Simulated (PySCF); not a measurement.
**Removing an electron from 2-ethylthiophene**

2-ethylthiophene, C6H8S.
Geometry (PBE0-D3(BJ)/def2-SVP, Å), atoms numbered from 1 in this order:
```xyz
15
C6H8S angstrom
C     -2.199    0.469    0.165
C     -1.187   -0.498   -0.444
C      0.237   -0.123   -0.183
C      1.137   -0.716    0.668
C      2.403   -0.064    0.699
C      2.449    1.024   -0.130
S      0.956    1.253   -0.950
H     -3.230    0.148   -0.048
H     -2.070    1.484   -0.240
H     -2.076    0.530    1.256
H     -1.359   -0.577   -1.531
H     -1.343   -1.510   -0.037
H      0.891   -1.603    1.255
H      3.246   -0.389    1.310
H      3.283    1.701   -0.310
```

Level: CAM-B3LYP/def2-SVPD (PySCF). Frontier orbitals with their largest atomic shares (Löwdin; up to four atoms above 4 %):

```tsv
orbital	ε (eV)	main atoms
HOMO−3	-11.22	C2 17 %, S7 16 %, C1 14 %, H11 8 %
HOMO−2	-10.77	S7 41 %, C3 12 %, C2 10 %, C1 7 %
HOMO−1	-8.38	S7 44 %, C4 19 %, C5 17 %, C3 9 %
HOMO	-7.82	?
LUMO	0.66	S7 23 %, C6 19 %, C3 18 %, C5 12 %
LUMO+1	1.33	S7 27 %, C1 13 %, C2 9 %, C4 8 %
LUMO+2	1.40	S7 67 %, H15 8 %, C6 6 %, C3 4 %
```

Problem. What vertical ionisation energy does ΔSCF give, and how far is −ε(HOMO) from it?

Solution. ΔSCF: 8.48 eV (818 kJ/mol; threshold wavelength 146 nm); ⟨S²⟩ of the doublet left behind is 0.767, against 0.75 for a pure doublet. −ε(HOMO) is 7.82 eV, 0.66 eV below it. In exact Kohn–Sham theory the two would be equal; CAM-B3LYP (range-separated hybrid) falls short of its own ΔSCF value by 8 %. Holes in the HOMO−1 and HOMO−2 were tried too where these lie within 1.2 eV of the HOMO; the lowest converged state counts.

Problem. On which atoms does the HOMO lie?

Solution. C6 (aromatic CH next to a ring sulfur) 27 %, C3 (substituted aromatic carbon) 25 %, C5 (aromatic CH carbon) 15 %, C4 (aromatic CH carbon) 14 %, so no atom holds as much as 40 %. The HOMO−1 lies 0.56 eV lower.

Problem. How many of the 10 lowest singlet excitations (vertical TDDFT, same level) lie below the ionisation energy?

Solution. All 10; they run from 5.58 to 7.40 eV.

Problem. Shift the occupied levels rigidly so that −ε(HOMO) equals the ΔSCF value. What binding energies result?

Solution. The shift is +0.66 eV: HOMO 8.48, HOMO−1 9.04, HOMO−2 11.43, HOMO−3 11.88 eV. A rigid shift is only a rough guide to the deeper ionisations.

Problem. What kinetic energy would electrons from this vertical process carry with He II light (40.814 eV)?

Solution. 40.81 − 8.48 = 32.33 eV.

Problem. What total energies stand behind the ΔSCF value?

Solution. E(N) = -631.22596 Eh and E(N − 1) = -630.91422 Eh at the same geometry, 0.31174 Eh apart.

One conformer (not necessarily the lowest) at the PBE0-D3(BJ)/def2-SVP geometry, without solvent, vibrations or thermal averaging.

The run behind these numbers computed excited states and ΔSCF ions as well. Hardware: one thread, Arm Neoverse V1, no GPU, on a shared host. Cost: 1.9 min of wall time.
